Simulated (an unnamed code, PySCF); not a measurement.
# Related reaction energies, level by level

Each structure stands at its B3LYP-D3(BJ)/def2-TZVP stationary point, reached from a drawn start (curvature not checked).

(1), ClH7O3 (SMILES Cl.O.O.O) (charge 0, multiplicity 1):
| atom | x (Å) | y (Å) | z (Å) |
|---|---|---|---|
| Cl | 2.5158 | 0.1128 | 0.0909 |
| H | 1.4811 | 1.0123 | 0.0733 |
| O | 0.2481 | 1.9146 | 0.0648 |
| H | -0.5397 | 1.3090 | 0.0945 |
| H | 0.1739 | 2.4339 | -0.7432 |
| O | -1.6800 | 0.0709 | 0.1038 |
| H | -1.1464 | -0.7561 | 0.0589 |
| H | -2.2478 | -0.0115 | 0.8763 |
| O | 0.0867 | -1.9980 | 0.0250 |
| H | 0.9352 | -1.5236 | 0.1039 |
| H | 0.1731 | -2.5645 | -0.7485 |

(2), H2O (SMILES O) (charge 0, multiplicity 1):
```xyz
3

O      0.0000     0.0000     0.3896
H      0.0000     0.7650    -0.1949
H      0.0000    -0.7650    -0.1949
```

(3), HCl (SMILES Cl) (charge 0, multiplicity 1):
```xyz
2

Cl     0.00000     0.00000     0.64101
H      0.00000     0.00000    -0.64101
```

(4), ClH9O4 (SMILES O.O.O.[Cl-].[OH3+]) (charge 0, multiplicity 1):
```xyz
14

O      0.019    -0.014    -1.449
H      0.968    -0.037    -1.033
H     -0.421     0.798    -0.997
H     -0.456    -0.830    -1.036
O      2.146    -0.131    -0.082
H      1.664    -0.150     0.789
H      2.788     0.584    -0.031
O     -0.842     1.866     0.027
H     -0.628     1.379     0.872
H     -1.734     2.217     0.112
O     -0.964    -1.904    -0.076
H     -0.718    -1.490     0.796
H     -1.881    -2.188    -0.014
Cl     0.059    -0.101     2.122
```

| step | quantity | PBE/def2-TZVPPD (kJ/mol) | r2SCAN/def2-TZVPPD (kJ/mol) | B3LYP-D3(BJ)/def2-TZVPPD (kJ/mol) | PBE0/def2-TZVPPD (kJ/mol) | wB97M-V/def2-TZVPPD (kJ/mol) | CCSD(T)/aug-cc-pV(D+d)Z (kJ/mol) |
|---|---|---|---|---|---|---|---|
| 3 (2) + (3) → (1) | reaction energy | -115.8 | -116.5 | -111.6 | -108.1 | -102.1 | -102.7 |
| (1) + (2) → (4) | reaction energy | -54.8 | -61.4 | -54.8 | -53.2 | -51.9 | -41.6 |
| 4 (2) + (3) → (4) | reaction energy | -170.6 | -177.8 | -166.4 | -161.3 | -153.9 | -144.4 |

Right side less left side. No zero-point or thermal terms. One arrangement of each flexible species, with no search for the lowest. No counterpoise correction.

Frozen-core correlation throughout.

Run with the unnamed code; PySCF for the D3/D4 terms. Each number belongs to the level named beside it.

At CCSD(T)/aug-cc-pV(D+d)Z the steps run from -144.4 (4 (2) + (3) → (4)) to -41.6 kJ/mol ((1) + (2) → (4)); 3 of 3 are downhill as written. PBE/def2-TZVPPD, r2SCAN/def2-TZVPPD, B3LYP-D3(BJ)/def2-TZVPPD, PBE0/def2-TZVPPD, wB97M-V/def2-TZVPPD give the same order. No level here is sure enough to rank the others by; between PBE/def2-TZVPPD and CCSD(T)/aug-cc-pV(D+d)Z the widest gap is -26.3 kJ/mol, for 4 (2) + (3) → (4).

The steps were written down ahead of the runs, not picked by their results: 3 of 3 stand here.
